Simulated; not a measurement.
Values are calculated unless marked as measured or tabulated.
Task: Species: Mc I. Configuration: [Rn] 5f14 6d8 7s2 7p5 (a chosen configuration; the ground configuration is not known). Level of theory: scalar-relativistic Kohn-Sham, r2SCAN, spin-polarised, spherical densities, finite nucleus; open shells are filled with parallel spins first (spin-orbit coupling, left out, can overturn this in heavy ions); meta-GGA in the generalised Kohn-Sham scheme; Fermi nuclear charge, rms radius 6.1 fm (estimated from 0.836 A^(1/3) + 0.57 fm) (a radial shooting solver on a logarithmic mesh with Libxc functionals). Some entries of the table are withheld. Estimate them.

orbital  occ.  eigenvalue (eV)  r(max) (bohr)
1s up       1        -207066.1       0.004875
1s down     1        -207066.1       0.004875
2s up       1        -42795.05        0.03245
2s down     1        -42794.88        0.03245
2p up       3        -31490.07        0.03069
2p down     3        -31489.91        0.03069
3s up       1        -11579.76        0.09454
3s down     1        -11579.71        0.09454
3p up       3        -8570.368         0.1041
3p down     3        -8570.321         0.1041
3d up       5        -6843.110        0.08667
3d down     5        -6842.998        0.08667
4s up       1        -3375.261         0.2100
4s down     1        -3375.130         0.2100
4p up       3        -2401.506         0.2374
4p down     3        -2401.423         0.2374
4d up       5        -1742.577         0.2405
4d down     5        -1742.459         0.2405
4f up       7        -1145.766         0.2025
4f down     7        -1145.637         0.2025
5s up       1        -911.8542         0.4180
5s down     1        -911.4786         0.4180
5p up       3        -587.8946         0.4820
5p down     3        -587.5929         0.4821
5d up       5        -344.7316         0.5287
5d down     5        -344.4668         0.5288
6s up       1        -188.3149         0.8191
6s down     1        -187.4546         0.8180
5f up       7        -123.1973         0.5760
5f down     7        -122.8019         0.5760
6p up       3              (1)         0.9933
6p down     3              (2)         0.9909
6d up       5         -29.8929          1.234
6d down     3         -27.9511          1.231
7s up       1         -23.9808          1.764
7s down     1         -22.3333          1.771
7p up       3          -6.6815          2.446
7p down     2          -5.7666          2.475

Result: 
(1) 6p up eigenvalue (eV): -96.9026
(2) 6p down eigenvalue (eV): -95.2656

Cost: the run behind this took 0.46 s (wall time) on one thread of Arm Neoverse N1. The host was shared, so the time is rough.
